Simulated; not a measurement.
imidazole (C$_{3}$H$_{4}$N$_{2}$), singlet, geometry from GFN2-xTB, atoms displaced at random by about 0.02 Å a coordinate; PBE/def2-SVP.

Input for the program:
Input:
```yaml
crystal:
  periodic: [false, false, false]
  atoms:
    - {symbol: C, position_ang: [-0.89277453, -0.75679763, 0.06200274]}
    - {symbol: C, position_ang: [-0.97108322, 0.57034856, -0.23879906]}
    - {symbol: N, position_ang: [0.31942933, 1.06902334, -0.20552170]}
    - {symbol: C, position_ang: [1.09793962, -0.01276471, 0.16424273]}
    - {symbol: N, position_ang: [0.41055511, -1.12763992, 0.31776495]}
    - {symbol: H, position_ang: [-1.65760230, -1.48070029, 0.07583042]}
    - {symbol: H, position_ang: [-1.76668967, 1.21224509, -0.47342681]}
    - {symbol: H, position_ang: [0.58707938, 1.97587692, -0.33847709]}
    - {symbol: H, position_ang: [2.15623994, 0.08248182, 0.25456285]}
basis:
  gaussian:
    orbitals: def2-SVP
hamiltonian:
  xc: pbe
relax: {escape_saddle: false}
```

**Question.** Write the output that the program gives for this input, abridged.

**Answer.** 
```
Functional definition: PBE
1050 factors; their error is unknown
mean field evaluation 1: about -6136.3283 eV, gradient 5.4e1 eV
mean field evaluation 2: about -6126.0683 eV, gradient 8.6e1 eV
mean field evaluation 4: about -6143.6091 eV, gradient 8.5e0 eV
mean field evaluation 8: about -6143.7669 eV, gradient 2.8e-1 eV
mean field evaluation 16: about -6143.6931 eV, gradient 3.1e-4 eV
mean field -6143.69313193 eV, -225.7765582537 hartree, gradient 6.6e-6 eV, S^2 0.000000; 0 other end points of the search recorded, 0 dependent functions left out
the calculation of the forces begins
reference -6143.69315963 eV, -225.7765592718 hartree; 18, 18 occupied and 72, 72 virtual orbitals, 1050 factors
relax step   1: F+E_penalty+E_count = -6143.69313193 eV  Δ(F+E_penalty+E_count) = +0.000e0 eV  max|allowed force component| = 4.433e0 eV/Å  Δτ_max = 0.0000 Å  (30 SCF iters, accepted)
these checks for a lower state are left out or cut short: starts, cluster_reference, orbital_swaps, neighbouring_geometries, increment
1050 factors; their error is unknown
mean field -6143.92528643 eV, -225.7850897741 hartree, gradient 1.1e-5 eV, S^2 0.000000; 0 other end points of the search recorded, 0 dependent functions left out
the calculation of the forces begins
reference -6143.92531492 eV, -225.7850908212 hartree; 18, 18 occupied and 72, 72 virtual orbitals, 1050 factors
relax step   2: F+E_penalty+E_count = -6143.92528643 eV  Δ(F+E_penalty+E_count) = -2.322e-1 eV  max|allowed force component| = 1.203e0 eV/Å  Δτ_max = 0.0587 Å  (32 SCF iters, accepted)
these checks for a lower state are left out or cut short: starts, cluster_reference, orbital_swaps, neighbouring_geometries, increment
1050 factors; their error is unknown
mean field evaluation 32: about -6143.9353 eV, gradient 2.9e-3 eV
mean field -6143.93528166 eV, -225.7854570922 hartree, gradient 1.6e-5 eV, S^2 0.000000; 0 other end points of the search recorded, 0 dependent functions left out
the calculation of the forces begins
reference -6143.93531049 eV, -225.7854581516 hartree; 18, 18 occupied and 72, 72 virtual orbitals, 1050 factors
relax step   3: F+E_penalty+E_count = -6143.93528166 eV  Δ(F+E_penalty+E_count) = -9.995e-3 eV  max|allowed force component| = 3.836e-1 eV/Å  Δτ_max = 0.0595 Å  (30 SCF iters, accepted)
these checks for a lower state are left out or cut short: starts, cluster_reference, orbital_swaps, neighbouring_geometries, increment
1050 factors; their error is unknown
[...]
relax step   4: F+E_penalty+E_count = -6143.94871765 eV  Δ(F+E_penalty+E_count) = -1.344e-2 eV  max|allowed force component| = 1.491e-1 eV/Å  Δτ_max = 0.0318 Å  (30 SCF iters, accepted)
relax step   5: F+E_penalty+E_count = -6143.95001517 eV  Δ(F+E_penalty+E_count) = -1.298e-3 eV  max|allowed force component| = 4.279e-2 eV/Å  Δτ_max = 0.0108 Å  (32 SCF iters, accepted)
[...]
the calculation of the forces begins
reference -6143.95009028 eV, -225.7860012989 hartree; 18, 18 occupied and 72, 72 virtual orbitals, 1050 factors
relax step   6: F+E_penalty+E_count = -6143.95006156 eV  Δ(F+E_penalty+E_count) = -4.640e-5 eV  max|allowed force component| = 1.021e-2 eV/Å  Δτ_max = 0.0010 Å  (33 SCF iters, accepted)
these checks for a lower state are left out or cut short: starts, cluster_reference, orbital_swaps, neighbouring_geometries, increment
1050 factors; their error is unknown
mean field -6143.95006499 eV, -225.7860003695 hartree, gradient 1.4e-5 eV, S^2 0.000000; 0 other end points of the search recorded, 0 dependent functions left out
the calculation of the forces begins
reference -6143.95009371 eV, -225.7860014249 hartree; 18, 18 occupied and 72, 72 virtual orbitals, 1050 factors
relax step   7: F+E_penalty+E_count = -6143.95006499 eV  Δ(F+E_penalty+E_count) = -3.429e-6 eV  max|allowed force component| = 9.075e-4 eV/Å  Δτ_max = 0.0005 Å  (33 SCF iters, accepted)
1050 factors; their error is unknown
mean field evaluation 64: about -6144.0178 eV, gradient 2.5e-4 eV
mean field -6143.95006499 eV, -225.7860003695 hartree, gradient 1.4e-5 eV, S^2 0.000000; 1 other end points of the search recorded, 0 dependent functions left out
the calculation of the forces begins
reference -6143.95009371 eV, -225.7860014249 hartree; 18, 18 occupied and 72, 72 virtual orbitals, 1050 factors
Total energy: -6143.95009371 eV, -225.7860014249 hartree
Atom 0 at    -0.887068    -0.772284     0.052929 Å, force    -0.000284     0.000295    -0.000096 eV/Å
Atom 1 at    -0.980568     0.578584    -0.246757 Å, force     0.000006    -0.000176     0.000018 eV/Å
Atom 2 at     0.316718     1.047913    -0.177555 Å, force    -0.000159    -0.000907     0.000183 eV/Å
Atom 3 at     1.119455    -0.015252     0.153343 Å, force    -0.000282     0.000240    -0.000083 eV/Å
Atom 4 at     0.419804    -1.128143     0.299004 Å, force     0.000004     0.000779    -0.000179 eV/Å
Atom 5 at    -1.703025    -1.504841     0.102483 Å, force    -0.000027    -0.000112     0.000021 eV/Å
Atom 6 at    -1.825213     1.229553    -0.495401 Å, force     0.000533    -0.000110     0.000111 eV/Å
Atom 7 at     0.616613     2.009380    -0.343079 Å, force    -0.000182     0.000106    -0.000063 eV/Å
Atom 8 at     2.206377     0.087163     0.273211 Å, force     0.000391    -0.000115     0.000088 eV/Å
Dipole moment:     0.003826     0.752276    -0.159604 e Å
```
